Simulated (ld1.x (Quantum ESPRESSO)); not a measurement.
**Mg (Z = 12): ultrasoft pseudisation with PBE, scalar-relativistic reference atom.**

ld1.x (Quantum ESPRESSO) 7.5 input, shortened:

```
&input
   title='Mg', zed=12., rel=1, dft='PBE', iswitch=3,
   config='[Ne] 3s2 3p0'
 /
 &inputp
   pseudotype=3, tm=.true., lloc=-1, rcloc=1.10,
   nlcc=.true., rcore=1.15,
   which_augfun='PSQ', rmatch_augfun_nc=.true.
 /
4
2S  1  0   2.00   0.00  1.05  1.25  0.0
3S  2  0   2.00   0.00  1.05  1.25  0.0
2P  2  1   6.00   0.00  1.10  1.35  0.0
3P  3  1   0.00   0.00  1.10  1.35  0.0
 &test
   configts(1)='2s2 2p6 3s2 3p0'
 /
```

All-electron outer shells of the reference configuration (PBE, scalar-relativistic, ld1.x):

```
shell  level (eV)  outermost node (bohr)  outermost maximum (bohr)
   1s    -1259.65                      –                      0.09
   2s      -79.85                   0.18                      0.54
   2p      -46.61                      –                      0.48
   3s       -4.70                   0.90                      2.56
   3p       -1.33                   0.96                      3.46
```

(1) Is the overlap operator S = 1 + Σ q|β⟩⟨β| positive definite (Bessel basis up to 400 Ry)?

(2) Tests: 2s2 2p6 3s1 3p0; 2s2 2p6 3s0 3p0; 2s2 2p6 3s1.5 3p0; 2s2 2p6 3s0 3p2; 2s2 2p6 3s0 3p1; 2s2 2p6 3s1 3p1; 2s1 2p6 3s2 3p0. Which has the largest error in its energy relative to the reference configuration, and how large is it?

Answers

(1) No: its lowest eigenvalue is -24.871, in the s channel, so the generalised eigenproblem breaks down once the basis is large enough.

(2) 2s1 2p6 3s2 3p0, with +1235 meV (all-electron minus pseudo) on +91.47 eV.

The ghost test of this file was not conclusive. Its overlap operator is not positive definite in a basis up to 400 Ry (lowest eigenvalue s -24.87), so the file is unfit for use: the generalised eigenproblem breaks down once the basis is large enough, and its test numbers describe a broken file.

Time and hardware: the run behind this took 1.9 s of wall time on one thread (processor not recorded).
